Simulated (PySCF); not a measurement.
C₂H₅FO₂Si, SMILES O1COC1(F)[SiH3].

Coordinates come from a PBE0-D3(BJ)/def2-SVP optimisation. This is a generated structure with no PubChem entry under its InChIKey; it may be hypothetical.

All values below come from TDDFT-LC-ωPBE/def2-SVPD (PySCF).

Vertical excitations. Gas-phase values at a fixed geometry. State labels are in the subgroup Cs.

```csv
state,symmetry,energy (eV),λ (nm),f,main pairs
S1,A",7.55,164,0.004,HOMO→LUMO+2 83 %
S2,A',8.25,150,0.025,"HOMO→LUMO 62 %, HOMO→LUMO+1 24 %"
S3,A',8.73,142,0.038,"HOMO→LUMO+3 62 %, HOMO→LUMO+4 14 %"
S4,A',8.94,139,0.001,"HOMO→LUMO+4 56 %, HOMO→LUMO+3 17 %"
S5,A',9.10,136,0.044,HOMO−1→LUMO+2 66 %
S6,A",9.16,135,0.001,"HOMO→LUMO+6 21 %, HOMO−2→LUMO+2 16 %, HOMO−4→LUMO+1 10 %, HOMO−5→LUMO+2 10 %"
S7,A',9.25,134,0.119,"HOMO→LUMO+1 38 %, HOMO→LUMO 18 %, HOMO−5→LUMO+1 9 %"
T1,A",6.92,179,0,HOMO→LUMO+2 78 %
T2,A',7.73,160,0,"HOMO→LUMO+1 42 %, HOMO→LUMO 28 %, HOMO→LUMO+3 8 %"
T3,A',8.08,153,0,"HOMO→LUMO+4 34 %, HOMO→LUMO+3 22 %, HOMO→LUMO+8 13 %, HOMO−1→LUMO+2 5 %"
T4,A',8.40,148,0,"HOMO→LUMO 23 %, HOMO→LUMO+4 20 %, HOMO−1→LUMO+2 15 %, HOMO→LUMO+3 9 %"
```
Triplets are in the Tamm–Dancoff approximation, which puts them higher than full response would, so one can lie above its singlet here.
